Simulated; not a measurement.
The numbers below are computed, except where a source is named.
Ionisation of neutral berkelium, [Rn] 5f9 7s2, to [Rn] 5f9 7s1 as the strength of local exchange is varied. Level of theory: scalar-relativistic Kohn-Sham, Slater X-alpha exchange (alpha = 2/3 is LDA exchange), no correlation, spin-polarised, spherical densities, finite nucleus; open shells are filled with parallel spins first (spin-orbit coupling, left out, can overturn this in heavy ions); Fermi nuclear charge, rms radius 5.82 fm (estimated from 0.836 A^(1/3) + 0.57 fm) (a radial shooting solver on a logarithmic mesh with Libxc functionals).

alpha	E(Bk) (hartree)	exchange (hartree)	IE (eV)	-e of the level emptied (eV)	<r> of it (bohr)
0.667	-32022.5731	-494.3502	5.326	3.122 (7s)	4.147
0.724	-32065.2285	-537.3557	5.568	3.372 (7s)	4.083
0.836	-32149.2183	-622.2007	6.068	3.896 (7s)	3.961
0.849	-32158.9822	-632.0782	6.128	3.959 (7s)	3.947
0.935	-32223.6526	-697.5753	6.536	4.391 (7s)	3.858
1.039	-32302.0410	-777.1375	7.050	4.941 (7s)	3.756
1.048	-32308.8340	-784.0410	7.096	4.990 (7s)	3.747

NIST Atomic Spectra Database: 6.198 eV (measured). The Delta-SCF value meets it near alpha = 0.86. Open shells are spherical and high-spin; term and fine-structure splittings are not resolved. Spin-orbit splitting is averaged out at the scalar-relativistic level.

Run times: 14 timed runs behind this took 0.42 to 0.57 s of wall time each (median 0.43 s), on one thread (processor not recorded).
